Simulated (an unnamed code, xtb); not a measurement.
Species: TiO₂, net charge 0, singlet state. SMILES: [O]=[Ti]=[O]

Atoms: Ti1, O2, O3. Bonds: Ti1-O2, Ti1-O3.

Optimised bond lengths (Å) and angles (degrees) at several levels: GFN1-xTB with xtb; GFN2-xTB with xtb; PBE/def2-TZVP with the unnamed code; r2SCAN/def2-TZVP with the unnamed code; PBE0/def2-TZVP with the unnamed code; wB97X-V/def2-TZVP with the unnamed code; MP2/def2-TZVP with the unnamed code.

| coordinate | GFN1-xTB | GFN2-xTB | PBE/def2-TZVP | r2SCAN/def2-TZVP | PBE0/def2-TZVP | wB97X-V/def2-TZVP | MP2/def2-TZVP |
|---|---|---|---|---|---|---|---|
| Ti1-O2 | 1.613 | 1.630 | 1.650 | 1.641 | 1.628 | 1.626 | 1.684 |
| O2-Ti1-O3 | 123.9 | 113.6 | 110.5 | 111.0 | 111.8 | 112.7 | 107.9 |
